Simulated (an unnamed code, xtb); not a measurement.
PBE against B3LYP (VWN5) for C3H9O2Si (SMILES CO[Si](C)OC), multiplicity 2. Each level is taken at its own relaxed geometries (xtb for GFN2-xTB; the unnamed code for the rest; where no basis is named, def2-TZVP; DFT functionals carry a dispersion term only where D3 is named).

The structure compared is the lowest at B3LYP (VWN5) among those that both levels reach and that pass the checks made (modes over 15 cm⁻¹, clear bonding, no singlet with degenerate open orbitals and, where defined, T1 under 0.022 for singlets or 0.03 for open shells and <S²> within 0.1 of the pure value). Its geometry at B3LYP (VWN5):

```xyz
15

C     -1.8907    -1.3146    -0.6127
O     -0.5859    -0.7675    -0.5280
Si    -0.0254     0.3036     0.6054
C     -0.7053     2.0379     0.3397
O      1.5992     0.4224     0.3732
C      2.5181    -0.6535     0.2527
H     -2.6190    -0.5593    -0.9249
H     -1.8771    -2.1102    -1.3587
H     -2.2131    -1.7381     0.3437
H     -0.4482     2.3778    -0.6679
H     -1.7908     2.0561     0.4522
H     -0.2741     2.7309     1.0636
H      3.5039    -0.2313     0.0550
H      2.2420    -1.3170    -0.5705
H      2.5664    -1.2375     1.1771
```
Charge 0, spin multiplicity 2.

```json
[
 {"quantity": "CO[Si](C)OC (Cs) above CO[Si](C)OC (C1) [another conformation, C–O–Si–O torsions 177° against 50/172°] (kcal/mol)", "GFN2-xTB": "0.2", "PBE": "2.1", "B3LYP (VWN5)": "2.2", "PBE − B3LYP (VWN5)": "-0.1"},
 {"quantity": "CO[Si](C)OC (C1) above CO[Si](C)OC (C1) [another conformation, C–O–Si–O torsions 58/60° against 50/172°] (kcal/mol)", "GFN2-xTB": "1.6", "PBE": "1.1", "B3LYP (VWN5)": "1.2", "PBE − B3LYP (VWN5)": "0.0"},
 {"quantity": "mean C–H bond (Å)", "GFN2-xTB": "1.090", "PBE": "1.101", "B3LYP (VWN5)": "1.093", "PBE − B3LYP (VWN5)": "+0.008"},
 {"quantity": "mean C–Si bond (Å)", "GFN2-xTB": "1.903", "PBE": "1.885", "B3LYP (VWN5)": "1.882", "PBE − B3LYP (VWN5)": "+0.004"},
 {"quantity": "mean O–C bond (Å)", "GFN2-xTB": "1.392", "PBE": "1.425", "B3LYP (VWN5)": "1.419", "PBE − B3LYP (VWN5)": "+0.007"},
 {"quantity": "mean O–Si bond (Å)", "GFN2-xTB": "1.639", "PBE": "1.666", "B3LYP (VWN5)": "1.651", "PBE − B3LYP (VWN5)": "+0.015"},
 {"quantity": "highest mode (cm⁻¹)", "GFN2-xTB": "3074", "PBE": "3069", "B3LYP (VWN5)": "3114", "PBE − B3LYP (VWN5)": "-45"},
 {"quantity": "harmonic zero-point energy (kcal/mol)", "GFN2-xTB": "74.65", "PBE": "73.76", "B3LYP (VWN5)": "75.85", "PBE − B3LYP (VWN5)": "-2.09"}
]
```

Energy differences are electronic, without zero-point terms. The ab initio and DFT runs are unrestricted. Only some starts were tried; other isomers or loose complexes may lie lower. Modes are matched by rank, not by symmetry. 

B3LYP (VWN5) is itself an approximate functional, so these are differences between two approximations. Differences are taken before rounding.
Like structures have the same bonds, angles within 12° and torsions within 30°; open shells and d-metal species must also agree within 0.045 Å and 12 % in the top mode, and such a diatomic may not be both longer by over 0.015 Å and stiffer by over 3 % at one level, to screen out the grossest mismatches of electronic state.
GFN2-xTB: This xTB method has no spin polarisation; the multiplicity only sets the occupations.
Bonds are judged by distance (1.2 times the sum of covalent radii, 1.32 for bridging hydrogen, 1.5 where pieces are held stiffly; atoms across a flat four-ring of two O, N, S or halogen bridges, and doubly bridged s-block atoms, are not joined).
